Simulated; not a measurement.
Isolated molecules relaxed with PBE0-D4/def2-TZVP; ΔE leaves out vibrations. CCSD(T)/CBS is the MP2 limit (def2-TZVPP, def2-QZVPP) plus CCSD(T) − MP2 in def2-TZVPP, frozen cores. One conformer a species, not always the lowest.

`O[C]1([AlH2])CC1` + `NCN` → `NC[NH][AlH2]` + `OC1CC1`  (ligand exchange at the Al–C bond)

```csv
species,HF/CBS(def2) energy (Eh)
`O[C]1([AlH2])CC1`,-434.49570
`NCN`,-150.32024
`NC[NH][AlH2]`,-392.85970
`OC1CC1`,-192.00242
```

Work out ΔE.

ΔE = (-392.85970) + (-192.00242) − (-434.49570) − (-150.32024) = -0.04618 Eh = -121.2 kJ/mol. CCSD(T)/CBS gives -109.3 kJ/mol.

Largest T1 diagnostic among the species: 0.011.

In def2-TZVPP, CCSD(T) changes the Hartree–Fock value by +9.2 kJ/mol (the triples alone add +1.9 kJ/mol) and MP2 changes it by +8.2 kJ/mol.

Wall times of runs on species here: PBE0-D4/def2-TZVP vibrational analysis (3 runs), 50 s to 3.2 min each. They ran on 2 to 4 threads of Arm Neoverse V1 or Intel Xeon Platinum 8488C. Shared hosts; development build.
